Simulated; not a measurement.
A set of 12 reactions (ligand exchange), with CCSD(T)/CBS values in kJ/mol:

```json
{"reaction": "`BC(F)([SiH3])[SiH3]` + `N=C(N)O` → `N=C(N)O[SiH3]` + `BC(F)[SiH3]`", "ΔE": "-72.3"}
{"reaction": "`CO[B](C)[AlH2]` + `O=CN[SiH3]` → `O=C[N]([AlH2])[SiH3]` + `CBOC`", "ΔE": "-142.0"}
{"reaction": "`CO[B](C)[AlH2]` + `CCO` → `CC[O][AlH2]` + `CBOC`", "ΔE": "-187.2"}
{"reaction": "`[NH2][GeH2][O]BF` + `N=CO` → `O/C=N/BF` + `[NH2][GeH2][OH]`", "ΔE": "77.0"}
{"reaction": "`F[SiH2][SnH3]` + `OC(F)(F)F` → `FC(F)(F)[O][SnH3]` + `F[SiH3]`", "ΔE": "-26.8"}
{"reaction": "`OC(O)(F)[SiH3]` + `NN[SiH3]` → `NN([SiH3])[SiH3]` + `OC(O)F`", "ΔE": "-89.0"}
{"reaction": "`O[SiH2][AlH][SiH3]` + `CN[SiH3]` → `CN([SiH3])[SiH2]O` + `[AlH2][SiH3]`", "ΔE": "-83.0"}
{"reaction": "`B[SiH](C)C` + `OB[SiH3]` → `BOB[SiH3]` + `C[SiH2]C`", "ΔE": "-136.3"}
{"reaction": "`F[B](F)[SnH3]` + `CC(=O)O` → `CC(=O)OB(F)F` + `[SnH4]`", "ΔE": "-96.0"}
{"reaction": "`[SiH3]C[SiH2]Cl` + `C[SiH](N)Cl` → `C[SiH](Cl)N[SiH2]Cl` + `C[SiH3]`", "ΔE": "-59.7"}
{"reaction": "`[F][GeH2][O][GeH3]` + `OCS` → `OC[S][GeH3]` + `[OH][GeH2][F]`", "ΔE": "-17.2"}
{"reaction": "`SS[SiH2]Cl` + `CN[SiH3]` → `CN([SiH3])[SiH2]Cl` + `SS`", "ΔE": "-12.0"}
```

Computed with an electronic-structure code on PBE0-D4/def2-TZVP structures; ΔE is electronic, products minus reactants. CCSD(T)/CBS is the MP2 limit (def2-TZVPP, def2-QZVPP) plus CCSD(T) − MP2 in def2-TZVPP, frozen cores. This one scheme is used for every species. DFT in def2-TZVPP. B3LYP here is the variant with VWN-RPA as its local correlation; programs differ in this. Elements past krypton have def2 core potentials. For Ge, Sn outer-core shells are correlated without core-valence functions, which leaves a few kJ/mol of doubt a bond. Scalar relativity is left out up to krypton. Each species was taken in one conformer, which may not be the lowest.

Problem. Give the mean, mean absolute and largest difference (level minus CCSD(T)/CBS, kJ/mol) for: PBE-D4, r2SCAN-D4, B3LYP-D4, ωB97X-V, PBE, r2SCAN, B3LYP, MP2/def2-TZVPP, SCS-MP2/def2-TZVPP, CCSD/def2-TZVPP, CCSD(T)/def2-TZVPP, HF/def2-QZVPP, HF/CBS(def2), CCSD/CBS(def2). (Estimate.)

Solution. The calculation gave: 
| level | mean | mean absolute | largest |
| --- | --- | --- | --- |
| PBE-D4 | 10.0 | 14.4 | 22.2 |
| r2SCAN-D4 | 1.4 | 4.6 | 8.0 |
| B3LYP-D4 | -0.8 | 3.1 | -6.7 |
| ωB97X-V | 1.4 | 2.2 | 5.5 |
| PBE | 11.0 | 15.3 | 27.6 |
| r2SCAN | 1.8 | 4.8 | 9.4 |
| B3LYP | 0.7 | 5.4 | 11.9 |
| MP2/def2-TZVPP | -4.6 | 5.0 | -10.9 |
| SCS-MP2/def2-TZVPP | -5.2 | 7.0 | -11.3 |
| CCSD/def2-TZVPP | -1.4 | 3.5 | -8.8 |
| CCSD(T)/def2-TZVPP | -0.7 | 2.2 | -6.1 |
| HF/def2-QZVPP | -9.1 | 13.8 | -28.3 |
| HF/CBS(def2) | -9.2 | 13.9 | -28.4 |
| CCSD/CBS(def2) | -0.7 | 1.3 | 3.0 |

The largest T1 diagnostic in the set is 0.015, for `O=C[N]([AlH2])[SiH3]` (customary mark 0.02).

CCSD(T)/CBS is a level of theory with its own doubt, and the functionals carry their triple-zeta basis error, so these figures describe this set and don't rank the functionals.

Wall times of runs on species here (4 to 14 atoms): PBE-D4/def2-TZVPP single point (45 runs), 0.65 to 7 s each on 2 to 4 threads, plus one NVIDIA H100 GPU for 2 of the runs; B3LYP-D4/def2-TZVPP single point (45 runs), 0.8 to 10 s each on 2 to 4 threads, plus one NVIDIA H100 GPU for 2 of the runs; wB97X-V/def2-TZVPP single point (45 runs), 1.8 to 14 s each on 2 to 4 threads, plus one NVIDIA H100 GPU for 2 of the runs; CCSD(T)/def2-QZVPP single point (6 runs), 3.1 s to 9.2 min each on 2 threads, plus one NVIDIA H100 GPU for 3 of the runs; PBE0-D4/def2-TZVP relaxation (45 runs), 2.6 s to 1.9 min each on 2 to 4 threads, plus one NVIDIA H100 GPU for 3 of the runs; PBE0-D4/def2-TZVP vibrational analysis (35 runs), 7.5 s to 3.5 min each on 2 to 4 threads, plus one NVIDIA H100 GPU for one of the runs. They ran on various AMD EPYC, Arm Neoverse and Intel Xeon processors (where recorded). Some hosts and some GPUs were shared, and the program was a development build.
